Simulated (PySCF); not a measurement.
PySCF input:

```python
from pyscf import gto, scf, dft

mol = gto.M(
    atom='''
    B     0.95831041   -0.14168356    0.02118926
    O     1.42895727   -0.36712114   -1.10614543
    Cl   -0.95430648    0.21443452    0.51430689
    ''',
    basis='def2-tzvpd',
    charge=-1,
    spin=1,
    verbose=4,
)

mf = dft.UKS(mol, xc='tpssh').density_fit(auxbasis='def2-universal-jkfit')
mf.grids.level = 3
mf.conv_tol = 1e-9
mf.max_cycle = 100
mf.max_memory = 1500
mf.kernel()
if not mf.converged:
    mf = mf.newton()
    mf.kernel(mf.make_rdm1())
for _ in range(2):
    mo, _, stable, _ = mf.stability(return_status=True)
    if stable:
        break
    mf.kernel(mf.make_rdm1(mo, mf.mo_occ))
mf.analyze()
```

Question: Which total energy does the run end on?

Answer: -560.43026 Eh (TPSSh/def2-TZVPD).
